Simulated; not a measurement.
# Nudged elastic band run: Cl3FH2Ti

Input:

```yaml
crystal:
  periodic: [false, false, false]
  atoms:
    - { symbol: Ti, position_ang: [0.366864, 0.0, -0.182682] }
    - { symbol: F, position_ang: [0.328391, 0.0, 1.563615] }
    - { symbol: Cl, position_ang: [2.457118, 0.0, -0.842668] }
    - { symbol: Cl, position_ang: [-0.642004, 1.795183, -0.931998] }
    - { symbol: Cl, position_ang: [-0.642005, -1.795182, -0.931997] }
    - { symbol: H, position_ang: [-2.870501, -2.0e-06, 1.442035] }
    - { symbol: H, position_ang: [-2.293062, 0.0, 1.944893] }
basis:
  gaussian: { orbitals: def2-SVP }
hamiltonian:
  xc: blyp
  dispersion: d4
neb:
  order_check: false
  images: 7
  f_tol: 0.03
  max_iterations: 60
  final_atoms:
    - { symbol: Ti, position_ang: [0.37947281, 0.00076048, -0.23953867] }
    - { symbol: F, position_ang: [0.21290333, 0.00101425, 1.50094448] }
    - { symbol: Cl, position_ang: [2.51020762, -0.001586, -0.75509561] }
    - { symbol: Cl, position_ang: [-0.57846337, 1.79484648, -1.05239562] }
    - { symbol: Cl, position_ang: [-0.57840405, -1.7935535, -1.05196694] }
    - { symbol: H, position_ang: [-2.97912996, -0.00106019, 1.69406661] }
    - { symbol: H, position_ang: [-2.26178538, -0.00042252, 1.96518375] }
  initial_path:
    images:
      - { positions_ang: [[0.366864, 0.0, -0.182682], [0.328391, 0.0, 1.563615], [2.457118, 0.0, -0.842668], [-0.642004, 1.795183, -0.931998], [-0.642005, -1.795182, -0.931997], [-2.870501, -2.0e-06, 1.442035], [-2.293062, 0.0, 1.944893]] }
      - { positions_ang: [[0.27662379, -3.0e-08, -0.13459795], [0.2366624, -2.0e-08, 1.72001162], [2.40694406, -3.0e-08, -0.81546013], [-0.75502345, 1.82986221, -0.8995313], [-0.75502418, -1.82986154, -0.89953053], [-2.62901419, -1.54e-06, 1.23188715], [-2.07636743, -3.0e-08, 1.85841913]] }
      - { positions_ang: [[0.18638358, -7.0e-08, -0.0865139], [0.14493381, -5.0e-08, 1.87640824], [2.35677013, -6.0e-08, -0.78825226], [-0.86804291, 1.86454141, -0.86706459], [-0.86804337, -1.86454109, -0.86706405], [-2.38752738, -1.08e-06, 1.02173931], [-1.85967287, -7.0e-08, 1.77194526]] }
      - { positions_ang: [[0.09614338, -1.0e-07, -0.03842985], [0.05320521, -7.0e-08, 2.03280485], [2.30659619, -8.0e-08, -0.7610444], [-0.98106236, 1.89922062, -0.83459789], [-0.98106255, -1.89922063, -0.83459758], [-2.14604057, -6.2e-07, 0.81159146], [-1.6429783, -1.0e-07, 1.68547139]] }
      - { positions_ang: [[0.00590317, -1.4e-07, 0.00965421], [-0.03852338, -1.0e-07, 2.18920147], [2.25642226, -1.1e-07, -0.73383653], [-1.09408181, 1.93389982, -0.80213118], [-1.09408174, -1.93390018, -0.80213111], [-1.90455376, -1.6e-07, 0.60144361], [-1.42628373, -1.4e-07, 1.59899752]] }
      - { positions_ang: [[0.09929558, 0.00019002, -0.05264401], [0.02433329, 0.00025349, 2.01713722], [2.3198686, -0.00039658, -0.7391513], [-0.9651772, 1.89913649, -0.86469729], [-0.96516232, -1.89881351, -0.86459006], [-2.17319781, -0.00026517, 0.87459936], [-1.63515914, -0.00010573, 1.69054408]] }
      - { positions_ang: [[0.19268799, 0.00038017, -0.11494223], [0.08718997, 0.00050708, 1.84507298], [2.38331494, -0.00079306, -0.74446607], [-0.83627259, 1.86437315, -0.9272634], [-0.8362429, -1.86372684, -0.92704902], [-2.44184186, -0.00053017, 1.14775511], [-1.84403456, -0.00021133, 1.78209064]] }
      - { positions_ang: [[0.2860804, 0.00057033, -0.17724045], [0.15004665, 0.00076066, 1.67300873], [2.44676128, -0.00118953, -0.74978084], [-0.70736798, 1.82960982, -0.98982951], [-0.70732348, -1.82864017, -0.98950798], [-2.71048591, -0.00079518, 1.42091086], [-2.05290997, -0.00031693, 1.8736372]] }
      - { positions_ang: [[0.37947281, 0.00076048, -0.23953867], [0.21290333, 0.00101425, 1.50094448], [2.51020762, -0.001586, -0.75509561], [-0.57846337, 1.79484648, -1.05239562], [-0.57840405, -1.7935535, -1.05196694], [-2.97912996, -0.00106019, 1.69406661], [-2.26178538, -0.00042252, 1.96518375]] }
```

Run as:

```bash
$ dft run input.yaml --threads 2 --pin off --max-ram 3072MiB --backend cpu --events-out ev --progress --plain --runs-dir out
```

Output, in part (warnings, iteration lines, the closing report on the highest movable image, with atoms numbered from 0):

```
NEB end point (image 0): max|allowed force component| = 9.094e-3 eV/Å (the criterion of neb.relax_end_points is 1.000e-2)
NEB end point (image 8): max|allowed force component| = 2.528e-2 eV/Å (the criterion of neb.relax_end_points is 1.000e-2)
NEB iter   1: max|band force component| = 3.860e0 eV/Å  barrier→ = 3.0637 eV  barrier← = 3.0648 eV  Δτ_max = 0.2000 Å  (369 SCF iters)
NEB iter   2: max|band force component| = 3.861e0 eV/Å  barrier→ = 1.5901 eV  barrier← = 1.5912 eV  Δτ_max = 0.1014 Å  (256 SCF iters)
NEB iter   3: max|band force component| = 3.162e0 eV/Å  barrier→ = 1.3739 eV  barrier← = 1.3750 eV  Δτ_max = 0.1975 Å  (245 SCF iters)
NEB iter   4: max|band force component| = 3.975e0 eV/Å  barrier→ = 0.9310 eV  barrier← = 0.9321 eV  Δτ_max = 0.0996 Å  (236 SCF iters)
NEB iter   5: max|band force component| = 8.488e-1 eV/Å  barrier→ = 0.4581 eV  barrier← = 0.4592 eV  Δτ_max = 0.1977 Å  (228 SCF iters)
NEB iter   6: max|band force component| = 7.569e-1 eV/Å  barrier→ = 0.2940 eV  barrier← = 0.2951 eV  Δτ_max = 0.2000 Å  (225 SCF iters)
NEB iter   7: max|band force component| = 1.389e0 eV/Å  barrier→ = 0.1590 eV  barrier← = 0.1601 eV  Δτ_max = 0.1000 Å  (234 SCF iters)
NEB iter   8: max|band force component| = 6.645e-1 eV/Å  barrier→ = 0.0780 eV  barrier← = 0.0791 eV  Δτ_max = 0.2000 Å  (210 SCF iters)
NEB iter   9: max|band force component| = 1.512e-1 eV/Å  barrier→ = 0.0210 eV  barrier← = 0.0220 eV  CI = image 4  Δτ_max = 0.1064 Å  (216 SCF iters)
NEB iter  10: max|band force component| = 6.310e-1 eV/Å  barrier→ = 0.0161 eV  barrier← = 0.0172 eV  CI = image 3  Δτ_max = 0.0536 Å  (217 SCF iters)
NEB iter  11: max|band force component| = 5.122e-1 eV/Å  barrier→ = 0.0089 eV  barrier← = 0.0100 eV  CI = image 3  Δτ_max = 0.1072 Å  (215 SCF iters)
NEB iter  12: max|band force component| = 2.857e-1 eV/Å  barrier→ = 0.0028 eV  barrier← = 0.0039 eV  CI = image 2  Δτ_max = 0.1880 Å  (223 SCF iters)
NEB iter  13: max|band force component| = 1.371e-1 eV/Å  barrier→ = 0.0005 eV  barrier← = 0.0016 eV  CI = image 5  Δτ_max = 0.1050 Å  (216 SCF iters)
NEB iter  14: max|band force component| = 2.848e-1 eV/Å  barrier→ = 0.0002 eV  barrier← = 0.0013 eV  CI = image 2  Δτ_max = 0.0963 Å  (208 SCF iters)
NEB iter  15: max|band force component| = 1.634e-1 eV/Å  barrier→ = 0.0001 eV  barrier← = 0.0012 eV  CI = image 5  Δτ_max = 0.0597 Å  (212 SCF iters)
NEB iter  16: max|band force component| = 7.840e-2 eV/Å  barrier→ = -0.0004 eV  barrier← = 0.0007 eV  CI = image 1  Δτ_max = 0.1490 Å  (207 SCF iters)
NEB iter  17: max|band force component| = 1.338e-1 eV/Å  barrier→ = -0.0001 eV  barrier← = 0.0010 eV  CI = image 5  Δτ_max = 0.0385 Å  (212 SCF iters)
NEB iter  18: max|band force component| = 1.158e-1 eV/Å  barrier→ = -0.0003 eV  barrier← = 0.0008 eV  CI = image 1  Δτ_max = 0.0593 Å  (212 SCF iters)
NEB iter  19: max|band force component| = 2.736e-2 eV/Å  barrier→ = -0.0002 eV  barrier← = 0.0009 eV  CI = image 1  Δτ_max = 0.0000 Å  (417 SCF iters)
Total energy: -63423.58796933 eV, -2330.7738678210 hartree
Atom 0 at     0.369189     0.000140    -0.183268 Å, force    -0.001098    -0.000178    -0.006241 eV/Å
Atom 1 at     0.314656     0.000165     1.562983 Å, force    -0.000572     0.000023     0.004650 eV/Å
Atom 2 at     2.464866    -0.000358    -0.825611 Å, force     0.000148     0.000090     0.001916 eV/Å
Atom 3 at    -0.633558     1.795403    -0.940519 Å, force     0.000622    -0.000546    -0.001044 eV/Å
Atom 4 at    -0.634241    -1.794737    -0.940547 Å, force     0.000553     0.000624    -0.000978 eV/Å
Atom 5 at    -2.888448    -0.000879     1.456593 Å, force    -0.002757     0.000034     0.002027 eV/Å
Atom 6 at    -2.287663     0.000265     1.931566 Å, force     0.003104    -0.000048    -0.000328 eV/Å
Dipole moment:    -0.001852     0.000017    -0.032300 e Å
```

The run converged. The highest image is an end point: on this band no image between the ends rises above it.

Final band:

```tsv
image	path coordinate (Å)	energy (kJ/mol)
0	0.00	0.0
1	0.03	0.0
2	0.09	0.0
3	0.15	-0.1
4	0.21	-0.1
5	0.27	-0.1
6	0.33	-0.1
7	0.39	-0.1
8	0.45	-0.1
```

Time of the run: 3.2 min on 2 threads of Intel(R) Xeon(R) 6975P-C (Granite Rapids) (shared host), peak memory 0.19 GiB.
